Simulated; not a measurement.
Species: Pa+. Configuration: [Rn] 5f2 7s2. Method: scalar-relativistic Kohn-Sham, LDA (Slater exchange, Perdew-Wang correlation), spin-polarised, spherical densities, finite nucleus; open shells are filled with parallel spins first (spin-orbit coupling, left out, can overturn this in heavy ions); Fermi nuclear charge, rms radius 5.6995 fm; computed with a radial shooting solver on a logarithmic mesh with Libxc functionals.

Normalised radial functions P(r) = r R(r), r in bohr:

```
   r/bohr * 6s up, o 6s down, + 6p down (the largest magnitude, 0.961, reaches the edge; | marks zero, & curves that meet)
0.0007584                             +&
 0.001036                             + &
 0.001427                             + &
 0.001949                             +  &
 0.002684                             +  &
 0.003697                             +  &
  0.00505                             |+  &
 0.006955                             |+ &
 0.009502                             | +&
  0.01309                             |& +
  0.01788                            &|   +
  0.02462                         &   |   +
   0.0339                        &    |   +
  0.04632                        &    |  +
  0.06378                            +&
  0.08714                        +    |     &
     0.12                       +     |      &
   0.1653                            +&
   0.2258                    &        |      +
   0.3109                      &      |       +
   0.4247                          +  |       &
   0.5849                +            |              &
   0.8055                       +    &|
      1.1       &                     |           +
    1.515  &                          |                       +
     2.07             &               |                    +
    2.851                        &    |          +
    3.895                            &|  +
    5.364                             &+
    7.387                             &
    10.09                             &
```

6s up: eigenvalue -53.612 eV, 5 radial nodes at r = 0.0157, 0.0644, 0.166, 0.365, 0.797 bohr, <r> = 1.50 bohr, 90 % of the charge inside 2.13 bohr. 6s down: eigenvalue -52.583 eV, 5 radial nodes at r = 0.0157, 0.0644, 0.166, 0.365, 0.797 bohr, <r> = 1.51 bohr, 90 % of the charge inside 2.14 bohr. 6p down: eigenvalue -29.282 eV, 4 radial nodes at r = 0.0604, 0.172, 0.397, 0.906 bohr, <r> = 1.86 bohr, 90 % of the charge inside 2.68 bohr.

Cost: the calculation behind this took 0.42 s on one thread of Arm Neoverse N1. The host was shared with other jobs.
